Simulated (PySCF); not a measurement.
Two probes of the same atoms: core binding energy and nuclear shielding

Compound: Cu(hfac)(C2H2), C7H3CuF6O2 (singlet state).
Bonds: Cu1–O2, Cu1–O14, Cu1–C16, Cu1–C17, O2–C3, C3–C4, C3–C8, C4–F5, C4–F6, C4–F7, C8–C9, C9–C10, C9–O14, C10–F11, C10–F12, C10–F13, C16–C17. Hydrogens: H15 on C8; H18 on C16; H19 on C17.

Binding energies: delta-SCF UKS SCAN, pcX-2 on the ionised atom (unc-x2c-TZVPall on a metal), pcseg-1 elsewhere, spin-free X2C (PySCF 2.14.0). Shieldings: GIAO B3LYP/pcSseg-1 (pcSseg-2 on Cu), non-relativistic, same geometry.

| atom | isotropic shielding (ppm) |
| --- | --- |
| C3 | -6.9 |
| C4 | 54.5 |
| C8 | 85.6 |
| C16 | 90.2 |

What are the C 1s binding energies of these atoms?

```json
{"atom": "C8", "environment": "carbon bonded to 2 C and H", "C 1s (eV)": "290.65", "isotropic shielding (ppm)": "85.6"}
{"atom": "C16", "environment": "carbon bonded to C, Cu and H", "C 1s (eV)": "291.55", "isotropic shielding (ppm)": "90.2"}
{"atom": "C3", "environment": "carbon bonded to 2 C and O", "C 1s (eV)": "293.32", "isotropic shielding (ppm)": "-6.9"}
{"atom": "C4", "environment": "carbon bonded to C and 3 F", "C 1s (eV)": "298.19", "isotropic shielding (ppm)": "54.5"}
```

Among the listed atoms, is the one with the highest binding energy also the least shielded?

No. The highest binding energy is at C4 (298.19 eV, shielding 54.5 ppm), the lowest shielding at C3 (-6.9 ppm, 293.32 eV).

By binding energy: C8 < C16 < C3 < C4. By shielding: C3 < C4 < C8 < C16.

Of atoms equivalent by bonding only the ionised one is listed; its partners' own values can differ in this conformer. The unrestricted hole states depart most from a pure doublet (⟨S²⟩ = 0.75; over 0.85 named) for C 1s of C3/C9 (0.91), which makes this value less certain. Isolated species at its PBE0-D3(BJ)/def2-SVP geometry, gas phase. Metal 2p energies of this one-determinant scheme are less reliable than its 1s energies.

Cost: of two timed runs behind this (inputs of 19 atoms), the shorter needed 69 s of wall time and the longer 96 s, on 2 threads of Intel Xeon 6975P-C. Among them: B3LYP/pcSseg-1 Cu:pcSseg-2 NMR shielding, 69 s. The hosts were shared with other jobs, which can slow a run.
